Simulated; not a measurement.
Molecular dynamics of C2H11NSi2

The input (input.yaml):

```yaml
crystal:
  periodic: [false, false, false]
  atoms:
    - { symbol: C, position_ang: [0.209674, -2.348326, -0.026312] }
    - { symbol: Si, position_ang: [1.31019, -0.80539, 0.085136] }
    - { symbol: "N", position_ang: [0.79829, 0.623756, -0.898607] }
    - { symbol: C, position_ang: [-0.657481, 1.062298, -0.720002] }
    - { symbol: Si, position_ang: [-0.98035, 1.987253, 0.919089] }
    - { symbol: H, position_ang: [0.644538, -3.169835, 0.572417] }
    - { symbol: H, position_ang: [0.112343, -2.710573, -1.066101] }
    - { symbol: H, position_ang: [-0.808073, -2.159685, 0.360621] }
    - { symbol: H, position_ang: [2.646921, -1.146941, -0.391327] }
    - { symbol: H, position_ang: [1.379712, -0.380289, 1.478814] }
    - { symbol: H, position_ang: [0.856855, 0.317591, -1.920451] }
    - { symbol: H, position_ang: [-1.402613, 0.232132, -0.830629] }
    - { symbol: H, position_ang: [-0.879522, 1.771318, -1.549396] }
    - { symbol: H, position_ang: [-0.983415, 1.070238, 2.052197] }
    - { symbol: H, position_ang: [0.024286, 3.018841, 1.140654] }
    - { symbol: H, position_ang: [-2.294255, 2.614812, 0.838097] }
magnetization:
  spin_polarized: true
basis:
  gaussian: { orbitals: STO-3G }
hamiltonian:
  xc: revpbe
md:
  timestep: 0.5
  n_steps: 330
  ensemble: nvt_nose_hoover
  temperature: 1500.0
  initial_velocities: maxwell_boltzmann
  seed: 453674
  nose_hoover: { tau: 300.0, chain_length: 5 }
  temperature_schedule:
    - { n_steps: 82, end_temperature: 1500.0 }
    - { n_steps: 247, end_temperature: 4500.0 }
```

Run as:

```bash
$ dft run input.yaml --threads 1 --pin off --max-ram 2048MiB --backend cpu --events-out ev --progress --plain --runs-dir out
```

It starts from a relaxed structure.

Output, in part (step lines, the closing report, with atoms numbered from 0):

```
md step     0: t =     0.00 fs  T =  1500.0 K (target 1500.0 K)  F+E_penalty+E_count = -19266.98609499 eV  E_kin = 2.714460 eV  conserved = -19264.27163501 eV  (24 SCF iters)
md step     1: t =     0.50 fs  T =  1466.0 K (target 1500.0 K)  F+E_penalty+E_count = -19266.92349679 eV  E_kin = 2.652910 eV  conserved = -19264.27058703 eV  (26 SCF iters)
md step     2: t =     1.00 fs  T =  1372.1 K (target 1500.0 K)  F+E_penalty+E_count = -19266.75117306 eV  E_kin = 2.483072 eV  conserved = -19264.26810195 eV  (26 SCF iters)
md step     3: t =     1.50 fs  T =  1239.4 K (target 1500.0 K)  F+E_penalty+E_count = -19266.50770857 eV  E_kin = 2.242866 eV  conserved = -19264.26484469 eV  (26 SCF iters)
md step     4: t =     2.00 fs  T =  1095.3 K (target 1500.0 K)  F+E_penalty+E_count = -19266.24385774 eV  E_kin = 1.982111 eV  conserved = -19264.26175206 eV  (26 SCF iters)
md step     5: t =     2.50 fs  T =   966.0 K (target 1500.0 K)  F+E_penalty+E_count = -19266.00788523 eV  E_kin = 1.748156 eV  conserved = -19264.25974070 eV  (26 SCF iters)
md step     6: t =     3.00 fs  T =   868.8 K (target 1500.0 K)  F+E_penalty+E_count = -19265.83152190 eV  E_kin = 1.572288 eV  conserved = -19264.25925325 eV  (26 SCF iters)
md step     7: t =     3.50 fs  T =   808.5 K (target 1500.0 K)  F+E_penalty+E_count = -19265.72311236 eV  E_kin = 1.463100 eV  conserved = -19264.26004297 eV  (26 SCF iters)
[... lines left out ...]
md step   327: t =   163.50 fs  T =   979.0 K (target 4469.6 K)  F+E_penalty+E_count = -19265.77122818 eV  E_kin = 1.771686 eV  conserved = -19264.26140958 eV  (26 SCF iters)
md step   328: t =   164.00 fs  T =   994.7 K (target 4481.8 K)  F+E_penalty+E_count = -19265.79845374 eV  E_kin = 1.799966 eV  conserved = -19264.26243114 eV  (26 SCF iters)
md step   329: t =   164.50 fs  T =  1017.0 K (target 4493.9 K)  F+E_penalty+E_count = -19265.83748695 eV  E_kin = 1.840403 eV  conserved = -19264.26315103 eV  (26 SCF iters)
md step   330: t =   165.00 fs  T =  1039.1 K (target 4500.0 K)  F+E_penalty+E_count = -19265.87544106 eV  E_kin = 1.880460 eV  conserved = -19264.26322557 eV  (25 SCF iters)
Total energy: -19265.87547529 eV, -708.0078648375 hartree
Atom 0 at     0.299228    -2.227437     0.166293 Å, force     3.449028     0.861688     0.441498 eV/Å
Atom 1 at     1.523888    -0.690680    -0.070110 Å, force    -0.036037    -2.445554    -2.642459 eV/Å
Atom 2 at     0.659164     0.568559    -0.996311 Å, force    -1.465392     1.097373     0.292793 eV/Å
Atom 3 at    -0.854386     0.798625    -0.561919 Å, force     1.120444     0.805615    -0.219277 eV/Å
Atom 4 at    -1.089783     1.965647     0.946087 Å, force     2.518544    -2.850417     2.310297 eV/Å
Atom 5 at     0.864275    -3.006945     0.738873 Å, force    -0.612218     0.085291    -0.518952 eV/Å
Atom 6 at    -0.161014    -2.604043    -0.743401 Å, force    -0.148982    -0.261432    -0.430324 eV/Å
Atom 7 at    -0.406359    -1.777951     0.818865 Å, force    -1.748908     0.084395     1.094859 eV/Å
Atom 8 at     2.776856    -1.060363    -0.882717 Å, force    -1.311120     0.413863     0.854522 eV/Å
Atom 9 at     1.914459    -0.203441     1.186419 Å, force     0.328528     0.490833     1.395639 eV/Å
Atom 10 at     0.649268     0.279151    -2.025860 Å, force    -0.328299    -0.066684     0.270013 eV/Å
Atom 11 at    -1.426358    -0.107273    -0.299644 Å, force    -0.097002    -0.684427    -0.476589 eV/Å
Atom 12 at    -1.388869     1.329419    -1.392150 Å, force     0.277175    -0.532988    -0.042519 eV/Å
Atom 13 at    -0.057859     1.393836     2.134285 Å, force    -2.265669     1.407079    -2.274605 eV/Å
Atom 14 at    -0.678016     3.241524     0.498011 Å, force     0.061131     1.301068     0.032499 eV/Å
Atom 15 at    -2.482217     1.847994     1.404485 Å, force     0.258776     0.294297    -0.087395 eV/Å
Dipole moment:    -0.181286    -0.103925    -0.029653 e Å
```

The steps, from the saved trajectory:

| time (fs) | T (K) | potential energy less start (eV) | conserved less start (meV/atom) |
| --- | --- | --- | --- |
| 0 | 1500 | 0.000 | 0.00 |
| 5.5 | 765 | 1.339 | 0.48 |
| 11 | 725 | 1.412 | 0.58 |
| 16.5 | 823 | 1.237 | 0.65 |
| 22 | 818 | 1.244 | 0.43 |
| 27.5 | 704 | 1.454 | 0.53 |
| 33 | 927 | 1.049 | 0.34 |
| 38.5 | 849 | 1.192 | 0.25 |
| 44 | 781 | 1.322 | 0.44 |
| 49.5 | 1012 | 0.911 | 0.60 |
| 55 | 675 | 1.528 | 0.75 |
| 60.5 | 746 | 1.401 | 0.61 |
| 66 | 1009 | 0.931 | 0.51 |
| 71.5 | 800 | 1.315 | 0.51 |
| 77 | 752 | 1.407 | 0.46 |
| 82.5 | 950 | 1.056 | 0.43 |
| 88 | 658 | 1.596 | 0.72 |
| 93.5 | 620 | 1.674 | 0.77 |
| 99 | 905 | 1.165 | 0.58 |
| 104.5 | 850 | 1.274 | 0.39 |
| 110 | 908 | 1.180 | 0.44 |
| 115.5 | 1023 | 0.986 | 0.48 |
| 121 | 864 | 1.287 | 0.45 |
| 126.5 | 791 | 1.437 | 0.69 |
| 132 | 896 | 1.265 | 0.70 |
| 137.5 | 698 | 1.638 | 0.61 |
| 143 | 982 | 1.129 | 0.17 |
| 148.5 | 1151 | 0.846 | 0.28 |
| 154 | 895 | 1.329 | 0.36 |
| 159.5 | 756 | 1.601 | 0.59 |
| 165 | 1039 | 1.111 | 0.53 |

The run went to its last step. The conserved energy stayed within 0.9 meV per atom of its start (net change 0.53 meV per atom), so the integration is sound. The schedule's set-point averaged 3510 K over the second half and the system 870 K, so it lags behind the ramp. A run of 0.17 ps of so small a system gives no equilibrium averages. Limits of this set-up: minimal basis.

The same pairs are bonded in the first frame and the last. Pairs count as bonded within 1.25 times the sum of covalent radii (0.12 Å more for H–H).

Last frame:

```xyz
16
Properties=species:S:1:pos:R:3
C 0.299 -2.227 0.166
Si 1.524 -0.691 -0.070
N 0.659 0.569 -0.996
C -0.854 0.799 -0.562
Si -1.090 1.966 0.946
H 0.864 -3.007 0.739
H -0.161 -2.604 -0.743
H -0.406 -1.778 0.819
H 2.777 -1.060 -0.883
H 1.915 -0.203 1.186
H 0.649 0.279 -2.026
H -1.426 -0.107 -0.300
H -1.389 1.329 -1.392
H -0.058 1.394 2.134
H -0.678 3.241 0.498
H -2.482 1.848 1.405
```

The run took 28 min on 1 thread of Arm Neoverse V1 (shared host), peak memory 0.13 GiB.
